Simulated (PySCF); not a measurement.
An unknown gives this computed stick spectrum. The calculation used TDDFT wB97X-D/def2-SVPD, vertical, gas phase, core orbitals frozen in the response in PySCF 2.14.0, density-fitted response routines. Geometries: GFN2-xTB, one conformer each.

```tsv
state	E (eV)	f
S1	6.71	0.129
S2	7.07	0.048
S3	7.67	0.012
S4	8.04	0.0001
S5	8.04	0.0005
S6	8.27	0.0086
S7	8.57	0.019
S8	8.60	0.032
```

Triplets computed (Tamm–Dancoff): 4.30, 7.07, 7.31 eV.

Problem. Which candidate is it? All have the formula C7H10.
A. `C1=C[C@H]2CC[C@@H]1C2`
B. `C=C1CC/C1=C/C`
C. `C1=CCC(=CC1)C`

Solution. A. Its S1, at 6.71 eV, is the highest among the candidates; the nearest of the others has S1 at 6.24 eV. S1 is HOMO→LUMO (95%). Löwdin shares by element: HOMO carbon 75% or more (atoms not listed hold the other 25%); LUMO carbon 58% or more, hydrogen 12% or more (atoms not listed hold the other 30%). At the same level the other candidates give, for their lowest levels:
- `CC1=CCC=CC1`: 6.24 eV (f 0.003); 6.65 eV (f 0.003); 7.06 eV (f 0.039); 7.17 eV (f 0.006); 7.54 eV (f 0.002); T1 4.49 eV; HOMO -8.37, LUMO 2.33 eV
- `C=C1CC/C1=C/C`: 5.25 eV (f 0.339); 6.54 eV (f 0.003); 6.69 eV (f 0.004); 6.86 eV (f 0.007); 7.08 eV (f 0.024); T1 3.07 eV; HOMO -8.07, LUMO 0.86 eV

Timing: 3 timed runs behind this (TDDFT wB97X-D/def2-SVPD; inputs of 17 atoms) took 37 to 47 s of wall time each, on one thread (processor not recorded).
